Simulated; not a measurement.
Born–Oppenheimer molecular dynamics of Cl2F2GaH3 (8 atoms, charge 0, multiplicity 1). It starts at the highest image of a converged band. Of that band: The profile has 2 maxima (images 1, 5) with wells between them (image 4): this band takes more than one step, which may be the mechanism or a detour left from its start path. A vibrational analysis at the climbing image gives one clearly imaginary mode, 664i cm⁻¹: a first-order saddle point.

The calculation used RKS PBE/def2-SVP.

```json
{
 "ensemble": "NVE (velocity Verlet)",
 "time step": "0.5 fs",
 "steps asked": "200",
 "starting velocities drawn for": "300 K",
 "seed": "4282"
}
```

Frames 5 fs apart, positions in Å, forces in eV/Å.

Velocities at 30 fs (Å/ps):

```
Ga -1.58 -0.09 1.33
H 0.75 12.91 24.39
Cl -1.25 -1.88 -2.21
Cl 1.88 0.47 -0.72
H 7.59 -1.58 -16.98
F 6.80 -2.16 2.44
H 1.34 -7.37 -17.54
F -2.68 4.91 -1.31
```

```xyz
8
Properties=species:S:1:pos:R:3:forces:R:3 time_fs=30 energy_less_start_eV=0.026 T=267
Ga -0.160 -0.937 0.403 -0.40 0.71 0.30
H -1.194 0.348 0.367 0.36 0.19 -0.02
Cl -1.187 -2.460 -0.684 0.10 -0.48 -0.23
Cl 0.853 -1.098 2.296 0.10 -0.20 0.04
H 0.972 0.925 -0.831 0.20 -1.14 0.11
F 1.321 -0.091 -0.719 -0.29 0.87 -0.20
H -0.516 1.452 -0.189 -0.60 -0.61 0.36
F 0.135 1.928 -0.745 0.53 0.65 -0.36
8
Properties=species:S:1:pos:R:3:forces:R:3 time_fs=35 energy_less_start_eV=-0.005 T=307
Ga -0.169 -0.937 0.410 -0.61 0.65 0.41
H -1.143 0.418 0.475 0.34 -0.15 -0.28
Cl -1.193 -2.471 -0.695 0.24 -0.14 -0.07
Cl 0.862 -1.097 2.293 0.11 -0.25 0.01
H 1.023 0.814 -0.894 -0.35 0.81 0.02
F 1.353 -0.097 -0.708 0.21 -0.71 -0.13
H -0.556 1.369 -0.244 0.55 0.51 -0.28
F 0.124 1.955 -0.753 -0.49 -0.72 0.31
8
Properties=species:S:1:pos:R:3:forces:R:3 time_fs=40 energy_less_start_eV=0.018 T=277
Ga -0.179 -0.934 0.418 -0.34 0.34 0.27
H -1.017 0.459 0.521 -0.07 -0.17 -0.29
Cl -1.197 -2.482 -0.708 0.33 0.10 0.09
Cl 0.873 -1.097 2.290 0.12 -0.33 0.07
H 1.016 0.814 -0.940 0.23 -0.36 0.39
F 1.387 -0.108 -0.699 -0.43 0.56 -0.46
H -0.520 1.365 -0.326 -0.38 -0.06 0.49
F 0.110 1.975 -0.759 0.55 -0.08 -0.56
8
Properties=species:S:1:pos:R:3:forces:R:3 time_fs=45 energy_less_start_eV=0.047 T=240
Ga -0.191 -0.929 0.428 0.03 -0.31 0.05
H -0.912 0.470 0.500 -0.55 0.20 -0.14
Cl -1.199 -2.493 -0.719 0.41 0.33 0.25
Cl 0.884 -1.099 2.287 0.07 -0.35 0.07
H 1.039 0.792 -0.912 0.16 -0.07 0.23
F 1.416 -0.116 -0.696 -0.46 0.35 -0.31
H -0.538 1.371 -0.318 0.25 0.43 0.04
F 0.101 1.993 -0.772 0.09 -0.58 -0.19
8
Properties=species:S:1:pos:R:3:forces:R:3 time_fs=50 energy_less_start_eV=0.031 T=259
Ga -0.203 -0.926 0.437 -0.14 -0.10 -0.10
H -0.923 0.507 0.449 -0.42 -0.28 0.07
Cl -1.198 -2.502 -0.729 0.47 0.46 0.37
Cl 0.896 -1.104 2.284 0.00 -0.31 0.02
H 1.086 0.787 -0.837 -0.07 0.32 -0.08
F 1.440 -0.121 -0.696 -0.33 -0.04 -0.05
H -0.535 1.443 -0.282 0.04 0.12 0.03
F 0.095 2.006 -0.787 0.44 -0.16 -0.26
8
Properties=species:S:1:pos:R:3:forces:R:3 time_fs=55 energy_less_start_eV=0.030 T=262
Ga -0.215 -0.923 0.447 -0.23 0.09 -0.28
H -1.032 0.488 0.409 -0.07 -0.34 0.08
Cl -1.194 -2.508 -0.736 0.51 0.48 0.42
Cl 0.907 -1.111 2.282 -0.06 -0.25 -0.03
H 1.122 0.833 -0.782 0.16 -0.81 -0.11
F 1.460 -0.125 -0.696 -0.82 1.08 0.03
H -0.534 1.537 -0.222 0.10 -0.03 -0.14
F 0.095 2.016 -0.807 0.42 -0.22 0.04
8
Properties=species:S:1:pos:R:3:forces:R:3 time_fs=60 energy_less_start_eV=0.044 T=243
Ga -0.229 -0.920 0.455 -0.39 -0.14 -0.22
H -1.158 0.395 0.388 0.18 0.03 0.03
Cl -1.186 -2.511 -0.741 0.55 0.38 0.40
Cl 0.919 -1.119 2.280 -0.08 -0.20 -0.11
H 1.171 0.784 -0.758 -0.37 0.95 -0.32
F 1.472 -0.121 -0.696 -0.15 -0.75 0.20
H -0.519 1.614 -0.195 0.18 0.03 -0.37
F 0.100 2.025 -0.826 0.08 -0.32 0.40
8
Properties=species:S:1:pos:R:3:forces:R:3 time_fs=65 energy_less_start_eV=0.078 T=200
Ga -0.243 -0.917 0.463 -0.14 -0.31 -0.23
H -1.246 0.312 0.375 0.20 0.42 0.03
Cl -1.175 -2.511 -0.743 0.52 0.25 0.34
Cl 0.930 -1.129 2.276 -0.13 -0.15 -0.17
H 1.168 0.834 -0.799 0.13 -0.93 -0.06
F 1.479 -0.119 -0.694 -0.81 1.08 0.04
H -0.512 1.670 -0.199 0.04 -0.11 -0.25
F 0.110 2.031 -0.844 0.18 -0.25 0.30
8
Properties=species:S:1:pos:R:3:forces:R:3 time_fs=70 energy_less_start_eV=0.060 T=223
Ga -0.258 -0.916 0.470 -0.21 -0.11 -0.10
H -1.282 0.315 0.368 0.35 0.25 0.05
Cl -1.160 -2.509 -0.742 0.47 0.16 0.28
Cl 0.940 -1.140 2.272 -0.19 -0.12 -0.24
H 1.167 0.774 -0.868 -0.37 0.87 -0.20
F 1.477 -0.110 -0.691 -0.18 -0.77 0.21
H -0.518 1.685 -0.237 -0.04 -0.14 -0.11
F 0.122 2.034 -0.859 0.16 -0.15 0.13
8
Properties=species:S:1:pos:R:3:forces:R:3 time_fs=75 energy_less_start_eV=0.020 T=274
Ga -0.274 -0.914 0.476 0.12 0.16 -0.08
H -1.238 0.380 0.373 0.30 0.08 0.03
Cl -1.142 -2.506 -0.740 0.35 0.13 0.23
Cl 0.948 -1.152 2.266 -0.28 -0.11 -0.28
H 1.118 0.797 -0.955 0.19 -0.70 0.40
F 1.471 -0.103 -0.687 -0.86 0.79 -0.26
H -0.551 1.654 -0.290 0.51 0.05 -0.43
F 0.138 2.037 -0.872 -0.32 -0.41 0.38
8
Properties=species:S:1:pos:R:3:forces:R:3 time_fs=80 energy_less_start_eV=-0.020 T=326
Ga -0.289 -0.913 0.482 0.37 0.29 0.08
H -1.125 0.462 0.386 0.05 -0.13 0.04
Cl -1.122 -2.502 -0.736 0.22 0.09 0.17
Cl 0.955 -1.164 2.258 -0.33 -0.13 -0.28
H 1.086 0.741 -0.980 -0.21 0.80 -0.06
F 1.457 -0.092 -0.684 -0.22 -0.75 0.14
H -0.537 1.604 -0.375 -0.04 -0.10 0.11
F 0.154 2.036 -0.885 0.16 -0.07 -0.19
8
Properties=species:S:1:pos:R:3:forces:R:3 time_fs=85 energy_less_start_eV=-0.003 T=303
Ga -0.303 -0.910 0.489 0.87 0.27 0.10
H -1.004 0.522 0.407 -0.30 -0.05 0.01
Cl -1.100 -2.498 -0.731 0.07 0.04 0.10
Cl 0.959 -1.178 2.248 -0.37 -0.14 -0.22
H 1.043 0.782 -0.985 0.38 -0.31 0.37
F 1.437 -0.085 -0.682 -0.76 0.34 -0.28
H -0.535 1.519 -0.441 0.46 0.35 -0.10
F 0.172 2.034 -0.900 -0.35 -0.50 0.02
```

Of the whole run (100 fs, mean temperature of the second half 252 K): The conserved energy stayed within 0.13 meV per atom of its start (net change 0.015 meV per atom), so the integration is sound. A run of 0.1 ps of so small a system gives no equilibrium averages. The orbitals stay closed-shell, which can raise the energy where a bond breaks towards radicals; this wasn't checked here.

Run time: 5.6 min on 2 threads of Intel(R) Xeon(R) Platinum 8375C CPU @ 2.90GHz (Ice Lake), on a shared host, peak memory 0.17 GiB.
